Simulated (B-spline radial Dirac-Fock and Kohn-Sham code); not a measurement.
**The K-LL Auger spectrum of Pu**

System: the free plutonium atom in the configuration [Rn] 5f6 6d1 7s1 (not the ground configuration).

Level of theory: multi-electron Dirac-Fock with separately optimised hole states, Breit and Lamb-shift corrections added in first order; a radial atomic solver. The two-hole levels come from diagonalising the Coulomb interaction among the jj configurations; intensities are independent-particle Coulomb rates. Kinetic energies are from the vacuum level. Electron correlation is not included. Open outer shells are spectators and are not coupled to the holes. The rates lack the Breit term, which in heavy atoms raises K-L1L1 and K-L1L2. Labels follow the leading weight; the literature often keeps the label of the LS limit.

```csv
kinetic energy (eV),J,leading jj holes (weight),leading LS term (weight),intensity (%)
75219.5,0,L1L1 (1.00),¹S0 (1.00),16.3
76066.8,1,L1L2 (1.00),³P1 (0.65),23.4
76122.6,0,L1L2 (1.00),³P0 (1.00),4.3
76810.8,0,L2L2 (1.00),³P0 (0.66),2.3
80263.1,1,L1L3 (1.00),¹P1 (0.65),10.5
80375.8,2,L1L3 (1.00),³P2 (1.00),3.2
81102.2,2,L2L3 (1.00),¹D2 (0.67),30.4
81135.0,1,L2L3 (1.00),³P1 (1.00),0.2
85296.8,0,L3L3 (1.00),¹S0 (0.66),0.9
85364.2,2,L3L3 (1.00),³P2 (0.67),8.5
```

The strongest line, by its leading LS label ¹D2, lies at 81102.2 eV. The mean weight of the leading component is 1.00 in jj and 0.80 in LS coupling, so jj labels describe these levels better.

Values without a named source are computed, but for edge energies of neutral atoms, which are taken from tables.
